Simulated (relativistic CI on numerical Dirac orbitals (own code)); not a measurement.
Electric-dipole transitions in At+

Computed by Dirac-Coulomb-Breit CI, separate exchange-only KLI orbitals for each configuration, a model potential for QED, valence Slater integrals scaled by 0.85, P86 correlation estimate, and configurations built on the next ion tied to the tabulated ionisation energy (semi-empirical) (own radial code, finite nucleus).

Configuration list (outside the closed core [Xe] 4f14 5d10): 6s2.6p4, 6s2.6p3.6d, 6s2.6p3.7s, 6s2.6p3.7p, 6s2.6p3.7d, 6s2.6p3.8s, 6s2.6p3.6f, 6s2.6p3.7f, 6s.6p5, 6s2.6p2.6d2, 6p6, 6s2.6p3.8p, 6s2.6p2.5f2, 6s2.6p3.5f, 6s.6p4.6d, 6s2.6p3.8d, 6s2.6p3.5g, 6s2.6p3.8f. Levels of other configurations are missing.

| λ vac (nm) | Lower | Upper | A (s⁻¹) | log gf | S velocity/length |
| --- | --- | --- | --- | --- | --- |
| 69.590 | 6s2.6p4 3P_2 [1] | 6s2.6p3.7d 3D°_3 [166] | 1.75e+09 | -0.05 | 0.64 |
| 72.263 | 6s2.6p4 3P_2 [1] | 6s2.6p3.7d 3G°_3 [149] | 2.06e+09 | 0.05 | 0.68 |
| 72.520 | 6s2.6p4 3P_2 [1] | 6s2.6p3.7d 3F°_2 [145] | 2.56e+09 | 0.00 | 0.74 |
| 76.344 | 6s2.6p4 3P_2 [1] | 6s2.6p3.6d 3D°_1 [110] | 3.30e+09 | -0.06 | 0.83 |
| 78.130 | 6s2.6p4 3P_2 [1] | 6s2.6p3.8d 3D°_3 [108] | 4.10e+09 | 0.42 | 0.72 |
| 78.400 | 6s2.6p4 3P_2 [1] | 6s2.6p3.6d 1D°_2 [107] | 2.16e+09 | 0.00 | 0.79 |
| 79.076 | 6s2.6p4 3P_0 [2] | 6s2.6p3.7d 3D°_1 [133] | 3.95e+09 | 0.05 | 0.86 |
| 82.969 | 6s2.6p4 3P_2 [1] | 6s2.6p3.6d 3S°_1 [75] | 2.70e+09 | -0.08 | 0.81 |
| 83.511 | 6s2.6p4 3P_2 [1] | 6s2.6p3.6d 3D°_3 [72] | 4.77e+09 | 0.54 | 0.78 |
| 85.653 | 6s2.6p4 3P_1 [3] | 6s2.6p3.7d 3D°_2 [159] | 1.94e+09 | 0.03 | 0.62 |
| 104.23 | 6s2.6p4 1D_2 [4] | 6s2.6p3.6d 3F°_3 [96] | 2.12e+09 | 0.38 | 0.95 |
| 108.11 | 6s2.6p4 1D_2 [4] | 6s2.6p3.6d 1F°_3 [77] | 1.07e+09 | 0.12 | 0.93 |
| 108.83 | 6s2.6p4 3P_2 [1] | 6s2.6p3.6d 3D°_3 [16] | 2.35e+09 | 0.47 | 0.92 |
| 118.03 | 6s2.6p4 3P_2 [1] | 6s2.6p3.6d 3D°_2 [13] | 8.24e+08 | -0.07 | 0.85 |
| 134.73 | 6s2.6p4 3P_2 [1] | 6s2.6p3.7s 3S°_1 [7] | 1.18e+09 | -0.02 | 0.57 |
| 468.77 | 6s2.6p3.7s 3D°_3 [24] | 6s2.6p3.7p 3F_4 [79] | 1.44e+08 | 0.63 | 0.87 |
| 475.16 | 6s2.6p3.7s 5S°_2 [6] | 6s2.6p3.7p 5P_3 [18] | 1.54e+08 | 0.56 | 0.86 |
| 485.71 | 6s2.6p3.7s 3S°_1 [7] | 6s2.6p3.7p 3P_2 [20] | 9.96e+07 | 0.25 | 0.77 |
| 485.79 | 6s2.6p3.7p 5P_3 [18] | 6s2.6p3.7d 5D°_4 [50] | 1.17e+08 | 0.57 | 0.93 |
| 565.22 | 6s2.6p3.7s 5S°_2 [6] | 6s2.6p3.7p 5P_2 [15] | 7.03e+07 | 0.23 | 0.84 |

Terms are leading LS components. Brackets give the number of a level in order of energy, since labels repeat. The list gives strong lines, with weight on those to low levels, without configurations that were not tied to measured data, among the lowest 172 of 738 levels, so that lines to higher ones, which can be the strongest, are missing, and without lines across small gaps between configurations, and without 34 lines that miss the measured interval by over 3.5 %, start from a term whose rates miss tabulated ones by over 60 %, have gauges far apart or, lacking measured levels, span too small a gap for the errors found; lines with a level outside our table were not tested and can miss by more. Levels whose partners in the same complex of configurations lie outside the list can be far off, and so can their lines. Rates are taken at the computed energies, electric ones in the length gauge. A velocity-to-length ratio far from 1 marks an uncertain rate.

Configurations that consist of the next ion and one excited electron were tied to the tabulated ionisation energy; Rydberg ones are usually within 1,000 to 3,000 cm⁻¹ and the lowest ones within about 6,000 (9,000 in d shells), while levels on excited terms of the next ion carry the error of that term, and the other configurations can be misplaced by 10,000 cm⁻¹ or more. Rates follow the energies as ν³ (E1, M1) or ν⁵ (E2), so rates, branching and lifetimes can be off by large factors. The fine structure of a lone outer electron comes out too small, for d and f at times inverted, and misplaced configurations move strength between like terms.

LS names give the leading component of a level, which can be under half, so a name can repeat, a term be missing and a line seem to break the LS rules.

Time and hardware: the calculation behind this took 9.3 s of wall time on one thread (processor not recorded).
